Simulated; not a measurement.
The numbers below are computed, except where a source is named.
Question: Species: the americium ion Am46+. Configuration: [Kr] 4d10 4f3 (the NIST ground configuration). Level of theory: scalar-relativistic Kohn-Sham, AM05, spin-polarised, spherical densities, finite nucleus; open shells are filled with parallel spins first (spin-orbit coupling, left out, can overturn this in heavy ions); Fermi nuclear charge, rms radius 5.9048 fm (a radial shooting solver on a logarithmic mesh with Libxc functionals). Some entries of the table are withheld. Estimate them.

| orbital | occ. | eigenvalue (eV) | <r^2> (bohr^2) | r(max) (bohr) |
|---|---|---|---|---|
| 1s down | 1 | -127378.7 | 0.0002392 | 0.007669 |
| 1s up | 1 | -127378.7 | 0.0002392 | 0.007669 |
| 2s up | 1 | -25786.97 | 0.003557 | 0.04598 |
| 2s down | 1 | -25786.65 | 0.003556 | 0.04598 |
| 2p up | 3 | -21565.13 | 0.003232 | 0.03963 |
| 2p down | 3 | -21564.84 | 0.003232 | 0.03963 |
| 3s up | 1 | -8087.573 | 0.02256 | 0.1302 |
| 3s down | 1 | -8082.025 | 0.02254 | 0.1301 |
| 3p up | 3 | -6919.592 | 0.02436 | 0.1335 |
| 3p down | 3 | -6913.676 | 0.02434 | 0.1335 |
| 3d up | 5 | -5962.879 | 0.02025 | 0.1092 |
| 3d down | 5 | -5958.231 | 0.02022 | 0.1092 |
| 4s up | 1 | (1) | 0.09461 | (2) |
| 4s down | 1 | (3) | 0.09473 | (4) |
| 4p up | 3 | -3017.575 | 0.1072 | 0.2994 |
| 4p down | 3 | -3010.789 | 0.1074 | 0.2995 |
| 4d up | 5 | -2642.710 | 0.1095 | 0.2967 |
| 4d down | 5 | -2635.895 | 0.1097 | 0.2969 |
| 4f up | 3 | -2290.814 | 0.09340 | (5) |
| 4f down | 0 | -2282.539 | 0.09370 | (6) |

Answer: 
(1) 4s up eigenvalue (eV): -3427.207
(2) 4s up r(max) (bohr): 0.2819
(3) 4s down eigenvalue (eV): -3419.808
(4) 4s down r(max) (bohr): 0.2820
(5) 4f up r(max) (bohr): 0.2458
(6) 4f down r(max) (bohr): 0.2461

Run time: the run behind this took 0.27 s of wall time on one thread (processor not recorded).
